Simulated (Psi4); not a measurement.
**MP2, SCS-MP2 and SOS-MP2 from spin components**

System: C₂H₆NO (SMILES CC(N)=[OH+]), charge +1, singlet, geometry from GFN2-xTB. Level: MP2/cc-pVDZ (Psi4). Sums are taken with unrounded values, so a last digit can differ.

Here is a job for Psi4.
```
memory 2 GB

molecule {
1 1
  O     0.31859723    1.28234604    0.05551789
  C     0.04598869    0.03047976   -0.00554695
  N     0.97130854   -0.89086621   -0.03924743
  C    -1.38335363   -0.33003445   -0.02103909
  H     0.72828983   -1.87241852   -0.08436555
  H    -1.96037592    0.45421182   -0.50831116
  H    -1.56360514   -1.28823039   -0.49966096
  H    -1.74648276   -0.38863017    1.00821425
  H     1.96303337   -0.67815473   -0.01499862
  H     1.25539266    1.54784533    0.08922707
}

set basis cc-pvdz
set freeze_core true

energy('mp2')
print_variables()
```

It gave an SCF energy of -208.346157 Eh, a same-spin correlation energy of -0.154267 Eh and an opposite-spin one of -0.460272 Eh.

Q: Work out the MP2, SCS-MP2 (6/5 and 1/3) and SOS-MP2 (1.3 and 0) correlation and total energies.

A: MP2: -0.460272 + (-0.154267) = -0.614539 Eh, total -208.960696 Eh, as the program printed. SCS-MP2: 1.2 × (-0.460272) + (-0.154267)/3 = -0.603749 Eh, total -208.949906 Eh. SOS-MP2: 1.3 × (-0.460272) = -0.598354 Eh, total -208.944511 Eh. Opposite spins carry 75 % of the MP2 correlation; same-spin pairs are already kept apart by exchange.
